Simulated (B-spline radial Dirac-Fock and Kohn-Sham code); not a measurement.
These are calculated numbers from a radial atomic solver; the model is a relativistic independent-particle model: LDA orbitals of the hole state, radiative multipoles to third order, Auger rates from the Coulomb interaction with a continuum orbital, Dirac-Fock energies. Free neutral atoms.

**Question.** Order these holes by fluorescence yield, smallest first.
A. Se M5 (3d5/2)
B. Cr K (1s)
C. Sn K (1s)
D. Fm K (1s)
E. Mo M4 (3d3/2)

**Answer.** A (2.73e-05), E (0.000264), B (0.285), C (0.859), D (0.981).
